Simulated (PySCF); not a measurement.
C₇H₈P₂.
Z-matrix (Å and degrees, PBE0-D3(BJ)/def2-SVP geometry), rows numbered from 1:
```
P 
P   1  2.0262
C   2  1.8779  1  100.18
C   3  1.5036  2  108.52  1   111.22
C   4  1.4007  3  120.39  2   -87.63
C   5  1.3921  4  120.70  3   178.36
C   6  1.3946  5  120.20  4    -0.57
C   7  1.3936  6  119.62  5    -0.03
C   8  1.3932  7  120.09  6     0.22
H   1  1.4343  2   93.74  3  -178.06
H   3  1.1007  2  110.73  1   -11.31
H   3  1.1015  2  107.37  1  -129.22
H   5  1.0937  4  119.31  3    -1.46
H   6  1.0927  5  119.72  4   179.50
H   7  1.0924  6  120.19  5  -179.94
H   8  1.0927  7  120.14  6  -179.94
H   9  1.0936  4  119.42  3     2.15
```

All values: PBE0/pcSseg-1 (PySCF, non-relativistic), on one gas-phase PBE0-D3(BJ)/def2-SVP geometry that isn't relaxed in the solvent. The solvent is an IEF-PCM continuum (cavity from Bondi-type radii × 1.2). Specific hydrogen bonds and non-electrostatic terms are outside this model.

```
run  E − E(gas) (kcal/mol)  HOMO (eV)  HOMO–LUMO gap (eV)  dipole (D)
gas                   0.00      -6.97                4.27        0.88
  P                  -4.03      -6.94                4.28        0.93
  Q                  -2.93      -6.93                4.27        0.92
```

Problem. The runs were made in acetone and chloroform. Which run belongs to which solvent?

Solution. P = acetone, Q = chloroform. The dielectric constants are 4.711 (chloroform), 20.49 (acetone), and the energy falls further as ε rises. In this model the ground state sees the solvent through ε alone.

Problem. How constant is the ratio of the lowering to (ε − 1)/(2ε + 1)?

Solution. 
| solvent | (ε − 1)/(2ε + 1) | E − E(gas) (kcal/mol) | ratio (kcal/mol) | polarisation term (kcal/mol) |
| --- | --- | --- | --- | --- |
| chloroform | 0.356 | -2.93 | -8.2 | -3.17 |
| acetone | 0.464 | -4.03 | -8.7 | -4.51 |

The ratio changes by +5.5 % in size from chloroform to acetone. The polarisation term is half the interaction of the solute with the induced surface charges.

On one thread, Arm Neoverse V1 (aarch64) (shared host), this took 41 s wall and 1.2 GiB of memory at its peak. This is the whole shielding run at PBE0/pcSseg-1 in acetone, SCF included.
